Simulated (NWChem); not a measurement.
System: BPH$_{6}$; SMILES of its parts B.P

Output (shortened):

```
             Northwest Computational Chemistry Package (NWChem) 7.3.0
             --------------------------------------------------------

 C3  symmetry detected

                             Geometry "geometry" -> ""
                             -------------------------

 Output coordinates in angstroms (scale by  1.889725989 to convert to a.u.)

  No.       Tag          Charge          X              Y              Z
 ---- ---------------- ---------- -------------- -------------- --------------
    1 B                    5.0000     0.00000000     0.00000000    -1.36626295
    2 H                    1.0000     0.74143775     0.88186550    -1.66899110
    3 H                    1.0000     0.39299905    -1.08303668    -1.66899110
    4 H                    1.0000    -1.13443680     0.20117118    -1.66899110
    5 P                   15.0000     0.00000000     0.00000000     0.53976542
    6 H                    1.0000     1.17427496    -0.20817631     1.24726893
    7 H                    1.0000    -0.76742345    -0.91286379     1.24726893
    8 H                    1.0000    -0.40685151     1.12104010     1.24726893

 Effective nuclear repulsion energy (a.u.)      59.9791687250

      Symmetry information
      --------------------

 Group name             C3
 Group number              5
 Group order               3
 No. of unique centers     4

                                Z-matrix (autoz)
                                --------

 Units are Angstrom for bonds and degrees for angles

[...]

      ----------------------
      Optimization converged
      ----------------------

  Step       Energy      Delta E   Gmax     Grms     Xrms     Xmax
  ---- ---------------- -------- -------- -------- -------- --------
@    6    -369.68094932 -4.4D-08  0.00001  0.00000  0.00003  0.00007
                                     ok       ok       ok       ok

                                Z-matrix (autoz)
                                --------

 Units are Angstrom for bonds and degrees for angles

      Type          Name      I     J     K     L     M      Value     Gradient
      ----------- --------  ----- ----- ----- ----- ----- ---------- ----------
    1 Stretch                  1     2                       1.21882    0.00001
    2 Stretch                  1     3                       1.21882    0.00001
    3 Stretch                  1     4                       1.21882    0.00001
    4 Stretch                  1     5                       1.94883    0.00000
    5 Stretch                  5     6                       1.41770   -0.00000
    6 Stretch                  5     7                       1.41770   -0.00000
    7 Stretch                  5     8                       1.41770   -0.00000
    8 Bend                     1     5     6               118.17922    0.00000
    9 Bend                     1     5     7               118.17922    0.00000
   10 Bend                     1     5     8               118.17922    0.00000
   11 Bend                     2     1     3               114.70307   -0.00000
   12 Bend                     2     1     4               114.70307   -0.00000
   13 Bend                     2     1     5               103.52851    0.00000
   14 Bend                     3     1     4               114.70307   -0.00000
   15 Bend                     3     1     5               103.52851    0.00000
   16 Bend                     4     1     5               103.52851    0.00000
   17 Bend                     6     5     7                99.52609   -0.00000
   18 Bend                     6     5     8                99.52609   -0.00000
   19 Bend                     7     5     8                99.52609   -0.00000
   20 Torsion                  2     1     5     6         -59.99969    0.00000
   21 Torsion                  2     1     5     7        -179.99969    0.00000
   22 Torsion                  2     1     5     8          60.00031    0.00000
   23 Torsion                  3     1     5     6          60.00031    0.00000
   24 Torsion                  3     1     5     7         -59.99969    0.00000
   25 Torsion                  3     1     5     8        -179.99969    0.00000
   26 Torsion                  4     1     5     6        -179.99969    0.00000
   27 Torsion                  4     1     5     7          60.00031    0.00000
   28 Torsion                  4     1     5     8         -59.99969    0.00000

                         Geometry "geometry" -> "geometry"
                         ---------------------------------

 Output coordinates in angstroms (scale by  1.889725989 to convert to a.u.)

[...]
```

Level: B3LYP/def2-SVP. 

Question: Write an input that gives this output.

Answer: Several could match; the one computed here: the input that was run:
```
start job
memory heap 200 mb stack 900 mb global 1100 mb
geometry units angstroms
  B      0.456993     1.070015     0.742648
  H      1.588468     0.799740     0.998636
  H      0.338967     2.011150     0.021634
  H     -0.256159     1.103446     1.696136
  P     -0.174040    -0.407520    -0.282843
  H      0.433736    -0.747543    -1.481927
  H     -1.475842    -0.433192    -0.759796
  H     -0.182732    -1.687171     0.251233
end
basis spherical
  * library def2-svp
end
dft
  xc b3lyp
  iterations 150
end
driver
  maxiter 150
end
task dft optimize
```
